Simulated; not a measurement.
Compare A (`CC(C)[Si]F`) with its isomer B (`C=C(C)[SiH2]F`).

Gas-phase electronic energies from the program, PBE0-D4/def2-TZVP geometries. CCSD(T)/CBS is the MP2 limit (def2-TZVPP, def2-QZVPP) plus CCSD(T) − MP2 in def2-TZVPP, frozen cores. Functionals use def2-TZVPP. B3LYP here is the variant with VWN-RPA as its local correlation; programs differ in this. One conformer a species, not always the lowest.

A:

Z-matrix (Å, degrees):
```
C
C 1 1.523
H 1 1.095 2 111.1
H 1 1.094 2 112.1 3 -120.0
H 1 1.093 2 110.9 3 119.7
C 2 1.534 1 111.8 3 -57.5
Si 2 1.901 1 115.1 3 -177.4
H 2 1.099 1 109.6 3 62.6
H 6 1.095 2 110.8 1 62.4
H 6 1.094 2 111.0 1 -57.0
H 6 1.097 2 112.8 1 -177.9
F 7 1.622 2 99.0 1 47.7
```

B:

```xyz
12

C     0.223   -0.885    1.304
C     0.164   -0.107    0.225
C     1.341    0.679   -0.269
Si   -1.431    0.018   -0.718
F    -2.538   -0.899   -0.010
H    -0.635   -1.450    1.652
H     1.139   -0.985    1.882
H     1.608    0.395   -1.292
H     1.122    1.752   -0.290
H     2.217    0.525    0.365
H    -1.939    1.415   -0.734
H    -1.271   -0.458   -2.116
```

Which is lower in electronic energy at CCSD(T)/CBS, and by how much? (Best estimate.)

The calculation gave: B, by 69.4 kJ/mol.

Give E(B) − E(A) in kJ/mol with B2PLYP, PBE0-D4, CCSD/def2-TZVPP, HF/def2-TZVPP, r2SCAN-D4, MP2/def2-TZVPP, B3LYP-D4. (Estimate.)

Computed: B2PLYP -73.4, PBE0-D4 -61.6, CCSD/def2-TZVPP -67.8, HF/def2-TZVPP -95.8, r2SCAN-D4 -77.2, MP2/def2-TZVPP -73.3, B3LYP-D4 -69.4. None reverses the order clearly.

Largest T1 diagnostic: 0.012.

From PBE to PBE0 (25 % exact exchange), in def2-TZVPP and without D4, E(B) − E(A) moves by −4.6 kJ/mol. In def2-TZVPP, CCSD(T) changes the Hartree–Fock value by +27.9 kJ/mol (the triples alone add −0.1 kJ/mol) and MP2 changes it by +22.5 kJ/mol.

Wall-clock times of runs on species here (12 atoms): PBE0-D4/def2-TZVPP single point (2 runs), 2.2 to 3 s each; B3LYP-D4/def2-TZVPP single point (2 runs), 3.7 to 4.8 s each; r2SCAN-D4/def2-TZVPP single point (2 runs), 3.9 to 5 s each; PBE0-D4/def2-TZVP relaxation (2 runs), 22 to 42 s each; CCSD(T)/def2-TZVPP single point (2 runs), 2.1 to 2.9 min each; PBE0-D4/def2-TZVP vibrational analysis, 2.7 min. They ran on 4 threads of Arm Neoverse V2. The hosts were shared, and the program was a development build.
